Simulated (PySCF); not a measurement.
## Telling isomers of CH$_{9}$ClO$_{2}$Si$_{3}$ apart by NMR

Relativity neglected, in vacuum, fast rotation and ring inversion assumed for equivalent nuclei, single conformer. NMR shieldings at PBE0/pcSseg-1/GIAO; geometry: GFN2-xTB; PySCF 2.14.

Chemical shifts δ = σref − σ; ¹H, ¹³C vs TMS, all at this level. Where no couplings were computed, multiplicities follow the n + 1 count of equivalent neighbours, and m marks all less simple cases (inequivalent or close neighbours, rings, F or P nearby). Shifts are as computed. Against solution values, carbons near 30 ppm lie about +3 ppm off and those near 130 ppm about +5 ppm; carbons on Cl a further +6 ppm. Of 1211 compounds with measured shifts, 218 miss one by over three times the rms of a fit or turn the order of signals round; such compounds aren't used in these exercises. Carbons bonded to Cl come out too deshielded.

(1) Tabulate the signals of `CO[Si@@H]([SiH3])O[SiH2]Cl`, `C[Si@@H](O[SiH3])O[SiH2]Cl`, `[SiH3]O[SiH2]OC[SiH2]Cl`, `[SiH3]CO[SiH2]O[SiH2]Cl`, `[SiH3]O[SiH2]O[SiH2]CCl`, `CO[Si@@H](O[SiH3])[SiH2]Cl` and their relative energies.

(2) What is the quickest way to tell [SiH3]O[SiH2]OC[SiH2]Cl from CO[Si@@H](O[SiH3])[SiH2]Cl?

(3) What is the quickest way to tell CO[Si@@H]([SiH3])O[SiH2]Cl from [SiH3]O[SiH2]OC[SiH2]Cl?

(4) What is the quickest way to tell C[Si@@H](O[SiH3])O[SiH2]Cl from [SiH3]O[SiH2]OC[SiH2]Cl?

## Answers

(1) 
| SMILES | carbon types | δC | δH | E rel. (kcal/mol) |
| --- | --- | --- | --- | --- |
| CO[Si@@H]([SiH3])O[SiH2]Cl | 1×CH3 | 53.2 | 5.58 (m, 1H), 5.50 (q, 1H), 5.44 (m, 1H), 3.97 (s, 3H), 3.34 (d, 3H) | 44.5 |
| C[Si@@H](O[SiH3])O[SiH2]Cl | 1×CH3 | 2.6 | 5.61 (d, 1H), 5.43 (d, 1H), 5.24 (s, 3H), 4.96 (q, 1H), 0.28 (d, 3H) | 0.0 |
| [SiH3]O[SiH2]OC[SiH2]Cl | 1×CH2 | 58.7 | 5.24 (t, 2H), 5.10 (s, 3H), 4.72 (s, 2H), 4.35 (t, 2H) | 52.3 |
| [SiH3]CO[SiH2]O[SiH2]Cl | 1×CH2 | 49.8 | 5.47 (s, 2H), 4.97 (s, 2H), 4.00 (m, 3H), 3.93 (m, 2H) | 49.7 |
| [SiH3]O[SiH2]O[SiH2]CCl | 1×CH2 | 31.3 | 5.24 (s, 3H), 5.02 (t, 2H), 4.89 (s, 2H), 3.27 (t, 2H) | 44.1 |
| CO[Si@@H](O[SiH3])[SiH2]Cl | 1×CH3 | 52.7 | 5.40 (m, 1H), 5.28 (s, 3H), 5.23 (m, 1H), 4.94 (m, 1H), 3.93 (s, 3H) | 49.9 |

Energies are electronic energies at PBE0/pcSseg-1 on these geometries, without zero-point or thermal terms, each for the one conformer computed, which needn't be the lowest.

(2) Both give the same number of carbon signals, but DEPT or the intensities differ. The first has an sp3 CH2 bonded to O and Si at 58.7 ppm, the second a methyl carbon bonded to O (CH3) at 52.7 ppm.

(3) Both give the same number of carbon signals, but DEPT or the intensities differ. The first has a methyl carbon bonded to O (CH3) at 53.2 ppm, the second an sp3 CH2 bonded to O and Si at 58.7 ppm.

(4) Both give the same number of carbon signals, but DEPT or the intensities differ. The first has a methyl carbon bonded to Si (CH3) at 2.6 ppm, the second an sp3 CH2 bonded to O and Si at 58.7 ppm.

Run times: 6 timed runs behind this (PBE0/pcSseg-1 NMR shielding; inputs of 16 atoms) took 50 to 60 s of wall time each (median 58 s), on one thread of Arm Neoverse N1 or Intel Xeon Platinum 8259CL. The hosts were shared with other jobs, which can slow a run.
